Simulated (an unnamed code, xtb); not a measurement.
# Relative energy of two isomers of C5H7F2NS

Structure I is `FC(F)[C@@H]1CCC(=S)N1`, a singlet and structure II is `NC(=S)/C=C/CC(F)F`, a singlet. Both are isolated molecules in the gas phase, relaxed with PBE-D3(BJ)/def2-SVP; each stands in its lowest conformer found.

I (Å):

```yaml
atoms:
  - { symbol: C, position_ang: [-2.0223, 1.2600, -1.4044] }
  - { symbol: C, position_ang: [-1.8616, 0.7506, 0.0315] }
  - { symbol: C, position_ang: [-0.3879, 0.6442, 0.4861] }
  - { symbol: C, position_ang: [-0.0153, -0.8216, 0.1962] }
  - { symbol: C, position_ang: [-1.3437, -1.5679, 0.1889] }
  - { symbol: F, position_ang: [-1.2847, 0.4979, -2.2670] }
  - { symbol: F, position_ang: [-3.3374, 1.1597, -1.7728] }
  - { symbol: N, position_ang: [-2.3241, -0.6210, 0.1576] }
  - { symbol: S, position_ang: [-1.5776, -3.2019, 0.1940] }
  - { symbol: H, position_ang: [-1.7044, 2.3235, -1.5150] }
  - { symbol: H, position_ang: [-2.4548, 1.4344, 0.6770] }
  - { symbol: H, position_ang: [-0.3331, 0.8501, 1.5729] }
  - { symbol: H, position_ang: [0.2637, 1.3791, -0.0256] }
  - { symbol: H, position_ang: [0.6802, -1.2668, 0.9315] }
  - { symbol: H, position_ang: [0.4427, -0.9456, -0.8064] }
  - { symbol: H, position_ang: [-3.2981, -0.8920, 0.0055] }
```

II (Å):

```xyz
16

C    -1.7967    1.0341   -2.0859
C    -1.5536    0.3528   -0.7936
C    -0.3153    0.1339   -0.3041
C     0.0554   -0.5397    0.9821
C    -1.0728   -1.0498    1.8627
F    -1.8353   -1.9746    1.1958
F    -1.9043   -0.0251    2.2368
N    -3.1125    1.1570   -2.3995
S    -0.6003    1.6142   -3.0980
H    -3.8486    0.8067   -1.7849
H    -3.3635    1.6170   -3.2752
H    -2.4403    0.0212   -0.2289
H     0.5204    0.4976   -0.9323
H     0.7280   -1.3999    0.7656
H     0.6730    0.1544    1.5954
H    -0.6903   -1.5326    2.7922
```

Which of the two would you expect CCSD(T)/def2-SVP + ΔMP2/def2-TZVPP electronic energies to favour?

Structure I; the calculation gives E(II) − E(I) = +0.611 eV.

The same difference at several levels:

```
                             level             geometry  E(II) − E(I) (eV)  departure from the last row (eV)  job, with rough time for the two
                          GFN2-xTB             GFN2-xTB              +1.141                            +0.529                      optimisation
                         HF/STO-3G             GFN2-xTB              +2.058                            +1.447               single point, 0.6 s
                r2SCAN-D4/def2-SVP             GFN2-xTB              +0.687                            +0.076               single point, 6.3 s
               PBE-D3(BJ)/def2-SVP  PBE-D3(BJ)/def2-SVP              +0.646                            +0.035                optimisation, 27 s
                       HF/def2-SVP  PBE-D3(BJ)/def2-SVP              +0.594                            −0.018           part of the CCSD(T) run
                      MP2/def2-SVP  PBE-D3(BJ)/def2-SVP              +0.776                            +0.165           part of the CCSD(T) run
                  CCSD(T)/def2-SVP  PBE-D3(BJ)/def2-SVP              +0.694                            +0.083                      single point
CCSD(T)/def2-SVP + ΔMP2/def2-TZVPP  PBE-D3(BJ)/def2-SVP              +0.611                                               single point, 4.1 min
```

As drawn, II has 1 C=C, 1 N–H in place of 1 C–C, 1 C–N, 1 C–H. Structure I has a 5-membered ring, II no ring.

The levels shown agree on the order. The largest departure from CCSD(T)/def2-SVP + ΔMP2/def2-TZVPP is that of HF/STO-3G, 1.447 eV. The last row adds to CCSD(T) the change of the MP2 difference between the two basis sets, here −0.083 eV.

With thermal terms from frequencies at re-optimised GFN2-xTB minima (ideal gas, soft modes damped towards free rotors, one conformer each, 298.15 K, 1 atm): on the last row, ΔE + ΔZPE = +0.516, ΔH = +0.555, ΔG = +0.474 eV.

The correlated steps freeze 13 core orbitals. Mirror images aren't counted in ΔG. Run with the unnamed code, xtb 6.7.1; the last row on 4 threads of Arm Neoverse V1 on a shared host.

Wall times with 16 atoms in the input: unnamed code (10 runs), 0.28 s to 1.8 min each. They ran on 4 threads of Arm Neoverse V1. Each time covers all that its run computed. The machines were shared, so the times are rough. The unnamed code was a development build.
